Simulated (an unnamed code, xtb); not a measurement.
One start, two levels: [H11Si5]+ (intended: bonds 11 H–Si, 4 Si–Si), every atom displaced at random, sigma 0.10 A.

```xyz
16

Si     0.7936     0.5495     2.0298
Si    -0.0020     0.0978     0.0613
Si    -2.5196    -0.1346     0.1294
Si     0.9719    -2.3799    -0.7086
Si     0.9224     1.7491    -1.3244
H      0.4045     1.8342     2.8415
H      1.5666    -0.2792     3.0773
H     -2.7809     1.1524     0.6597
H     -3.1186    -0.2283    -1.0837
H     -2.7129    -1.2164     1.2596
H      0.7088    -2.2460    -2.0043
H      2.2729    -2.2142    -0.3506
H      0.4078    -3.2929     0.1862
H      1.2516     3.1374    -0.3235
H      2.1184     1.1953    -2.0951
H     -0.2845     2.2759    -2.3546
```
Charge +1, spin multiplicity 1.

With GFN2-xTB as run in xtb the first stationary point (minimum) lies 2.12 eV below the start; the intended bonds are there; point group C1.

Problem. What does PBE0/def2-TZVP, restricted in the unnamed code give from the same start?

Solution. A different structure: the first stationary point (minimum) lies 3.39 eV below the start; it rearranges (lost Si2–Si3; formed Si1–Si3, Si2–H9); point group Cs.
Distances (Å): Si1–Si2 2.337, Si1–Si3 2.310, Si1–H6 1.476, Si1–H7 1.476, Si2–Si4 2.362, Si2–Si5 2.362, Si2–H9 1.687, Si3–H8 1.478, Si3–H9 1.670, Si3–H10 1.478, Si4–H11 1.480, Si4–H12 1.481, Si4–H13 1.482, Si5–H14 1.482 (the first ones only); angles (°): Si2–Si1–Si3 70.2, Si2–Si1–H6 115.6, Si2–Si1–H7 115.6, Si3–Si1–H6 114.3, Si3–Si1–H7 114.3, H6–Si1–H7 117.9, Si1–Si2–Si4 116.5, Si1–Si2–Si5 116.4, Si1–Si2–H9 91.5, Si4–Si2–Si5 124.7, Si4–Si2–H9 96.8, Si5–Si2–H9 96.8, Si1–Si3–H8 120.8, Si1–Si3–H9 92.9 (the first ones only). PBE0: Another start of this set ends 0.019 eV lower at this level (bonds 12 H–Si, 5 Si–Si; Cs). Bonds are judged by distance (1.2 times the sum of covalent radii, 1.32 for bridging hydrogen, 1.5 where pieces are held stiffly; atoms across a flat four-ring of two O, N, S or halogen bridges, and doubly bridged s-block atoms, are not joined).
